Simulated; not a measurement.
Input (PBE/def2-TZVP):

Input:
```yaml
crystal:
  periodic: [false, false, false]
  atoms:
    - {symbol: Al, position_ang: [-0.00000000, -0.00000000, -0.73119133]}
    - {symbol: O, position_ang: [0.00000000, 0.00000000, 0.95029607]}
    - {symbol: H, position_ang: [0.00000000, 0.00000000, 1.90311872]}
basis:
  gaussian:
    orbitals: def2-TZVP
hamiltonian:
  xc: {name: PBE}
relax: {f_tol: 0.003, max_steps: 100}
```

Output:

```
Functional definition: PBE
integrals: 0.01 GiB planned
454 factors; their error is unknown
mean field: 0.13 GiB planned
mean field evaluation 1: about -8648.2808 eV, gradient 7.0e1 eV
mean field evaluation 2: about -8528.0059 eV, gradient 1.9e2 eV
mean field evaluation 4: about -8656.1849 eV, gradient 9.1e0 eV
mean field evaluation 8: about -8656.4286 eV, gradient 1.5e-1 eV
mean field evaluation 16: about -8656.4286 eV, gradient 3.9e-5 eV
mean field -8656.42858462 eV, -318.1178829469 hartree, gradient 3.9e-5 eV, S^2 0.000000; 0 other end points of the search recorded, 0 dependent functions left out
the calculation of the forces begins
reference -8656.42861279 eV, -318.1178839821 hartree; 11, 11 occupied and 63, 63 virtual orbitals, 454 factors
relax step   1: F+E_penalty+E_count = -8656.42858462 eV  Δ(F+E_penalty+E_count) = +0.000e0 eV  max|allowed force component| = 4.516e-1 eV/Å  Δτ_max = 0.0000 Å  (25 SCF iters, accepted)
these checks for a lower state are left out or cut short: starts, cluster_reference, orbital_swaps, neighbouring_geometries, increment
integrals: 0.01 GiB planned
454 factors; their error is unknown
mean field: 0.13 GiB planned
mean field -8656.43125502 eV, -318.1179810822 hartree, gradient 1.6e-5 eV, S^2 0.000000; 0 other end points of the search recorded, 0 dependent functions left out
the calculation of the forces begins
reference -8656.43128318 eV, -318.1179821169 hartree; 11, 11 occupied and 63, 63 virtual orbitals, 454 factors
relax step   2: F+E_penalty+E_count = -8656.43125502 eV  Δ(F+E_penalty+E_count) = -2.670e-3 eV  max|allowed force component| = 1.624e-1 eV/Å  Δτ_max = 0.0057 Å  (26 SCF iters, accepted)
these checks for a lower state are left out or cut short: starts, cluster_reference, orbital_swaps, neighbouring_geometries, increment
integrals: 0.01 GiB planned
454 factors; their error is unknown
mean field: 0.13 GiB planned
mean field evaluation 32: about -8656.4319 eV, gradient 1.6e-5 eV
mean field -8656.43186919 eV, -318.1180036523 hartree, gradient 1.6e-5 eV, S^2 0.000000; 0 other end points of the search recorded, 0 dependent functions left out
the calculation of the forces begins
reference -8656.43189738 eV, -318.1180046883 hartree; 11, 11 occupied and 63, 63 virtual orbitals, 454 factors
relax step   3: F+E_penalty+E_count = -8656.43186919 eV  Δ(F+E_penalty+E_count) = -6.142e-4 eV  max|allowed force component| = 1.802e-2 eV/Å  Δτ_max = 0.0046 Å  (28 SCF iters, accepted)
these checks for a lower state are left out or cut short: starts, cluster_reference, orbital_swaps, neighbouring_geometries, increment
integrals: 0.01 GiB planned
454 factors; their error is unknown
mean field: 0.13 GiB planned
mean field -8656.43187303 eV, -318.1180037935 hartree, gradient 2.7e-5 eV, S^2 0.000000; 0 other end points of the search recorded, 0 dependent functions left out
the calculation of the forces begins
reference -8656.43190122 eV, -318.1180048297 hartree; 11, 11 occupied and 63, 63 virtual orbitals, 454 factors
relax step   4: F+E_penalty+E_count = -8656.43187303 eV  Δ(F+E_penalty+E_count) = -3.843e-6 eV  max|allowed force component| = 2.808e-4 eV/Å  Δτ_max = 0.0003 Å  (17 SCF iters, accepted)
integrals: 0.01 GiB planned
454 factors; their error is unknown
mean field: 0.13 GiB planned
mean field -8656.43187303 eV, -318.1180037935 hartree, gradient 2.7e-5 eV, S^2 0.000000; 1 other end points of the search recorded, 0 dependent functions left out
the calculation of the forces begins
reference -8656.43190122 eV, -318.1180048297 hartree; 11, 11 occupied and 63, 63 virtual orbitals, 454 factors
Total energy: -8656.43190122 eV, -318.1180048297 hartree
Atom 0 at    -0.000000    -0.000000    -0.740959 Å, force    -0.000000    -0.000000    -0.000144 eV/Å
Atom 1 at     0.000000     0.000000     0.950899 Å, force     0.000000     0.000000     0.000281 eV/Å
Atom 2 at    -0.000000    -0.000000     1.912284 Å, force    -0.000000    -0.000000    -0.000137 eV/Å
Dipole moment:    -0.000000     0.000000     0.219291 e Å
```
